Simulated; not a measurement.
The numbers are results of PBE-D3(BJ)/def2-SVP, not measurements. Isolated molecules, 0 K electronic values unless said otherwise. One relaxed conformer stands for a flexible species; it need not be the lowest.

Reference species: Si14H20 nanodot `[SiH2]1[SiH]2[SiH2][SiH]3[SiH]4[SiH2][SiH]5[SiH2][SiH]([SiH]14)[SiH]([SiH2]2)[SiH]3[SiH2]5` (neutral, multiplicity 1).

* **HOMO–LUMO gap**: 4.43 eV
* **vertical ionisation energy (Delta-SCF)**: 7.99 eV
* **LUMO**: -1.91 eV

After one change: the HOMO–LUMO gap decreases to 4.39 eV; the vertical ionisation energy (Delta-SCF) goes up by 0.03 eV; the LUMO decreases by 0.15 eV.

Which change was made? The new species is one of these.
(A) Si26H32 nanodot
(B) Si17H36 nanodot
(C) Si10H16 nanodot `[SiH2]1[SiH]2[SiH2][SiH]3[SiH2][SiH]1[SiH2][SiH]([SiH2]2)[SiH2]3`

B, Si17H36 nanodot
